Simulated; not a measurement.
Exchange energies: the exact (Fock) value of the Kohn-Sham orbitals and density-functional approximations, in hartree. Species: Cm3+ [Rn] 5f7; Am+ [Rn] 5f7 7s1; Hg2+ [Xe] 4f14 5d10. Calculated with a radial shooting solver on a logarithmic mesh with Libxc functionals: non-relativistic Kohn-Sham, exchange-only B88, spin-polarised, spherical densities, point nucleus. Every spin shell is full or empty, so the densities are truly spherical. Functionals are evaluated on that one density, not self-consistently.

functional,Cm3+,Am+,Hg2+
exact,-461.895,-454.631,-344.713
LDA,-445.67,-438.66,-331.63
PBE,-460.32,-453.14,-343.55
RPBE,-460.79,-453.61,-343.96
WC,-459.20,-452.04,-342.58
AM05,-446.45,-439.42,-332.32
SOGGA,-454.12,-447.01,-338.52
B86b,-461.79,-454.60,-344.73
G96,-464.06,-456.81,-346.34
APBE,-462.82,-455.62,-345.57
revTPSS,-457.76,-450.61,-341.64
SCAN,-461.91,-454.71,-344.91
r2SCAN,-460.84,-453.64,-344.12
Tao-Mo,-458.04,-450.89,-341.86
MVS,-462.05,-454.82,-345.01

Run times: 3 timed runs behind this took 0.39 to 0.46 s of wall time each, on one thread (processor not recorded).
